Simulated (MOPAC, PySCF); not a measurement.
C₅H₈, SMILES `CC#CCC`, neutral singlet in the gas phase. 

Cartesian coordinates (Å):
```xyz
13

C      2.6937     0.4912    -0.6750
C      1.3249     0.0006    -0.5988
C      0.1972    -0.4104    -0.5369
C     -1.1839    -0.8741    -0.4573
C     -2.1902     0.2692    -0.2716
H      3.3198    -0.1798    -1.2674
H      3.1395     0.5724     0.3189
H      2.7323     1.4792    -1.1393
H     -1.2789    -1.5833     0.3707
H     -1.4292    -1.4337    -1.3652
H     -3.2074    -0.1223    -0.2173
H     -1.9831     0.8199     0.6465
H     -2.1347     0.9710    -1.1044
```
Charge 0, spin multiplicity 1.

All levels are single points at this geometry (B3LYP-D3(BJ)/def2-TZVP); Pople sets use spherical d functions. Orbital energies aren't observables, and empty levels follow the basis.

| level | HOMO (eV) | LUMO (eV) | gap (eV) | dipole (D) | vertical IE, Delta-SCF (eV) |
|---|---|---|---|---|---|
| B3LYP-D3(BJ)/def2-TZVP in PySCF | -6.88 | 0.82 | 7.70 | 0.07 | 9.32 |
| PBE-D3(BJ)/def2-TZVP in PySCF | -5.89 | 0.30 | 6.19 | 0.08 | 9.16 |
| B3LYP/6-31G* in PySCF | -6.53 | 1.79 | 8.32 | 0.08 | 9.14 |
| HF/STO-3G in PySCF | -8.18 | 10.74 | 18.92 | 0.08 | – |
| AM1 in MOPAC | -10.20 | 1.88 | 12.08 | 0.10 | – |
| PM6 in MOPAC | -10.06 | 2.05 | 12.11 | 0.17 | – |
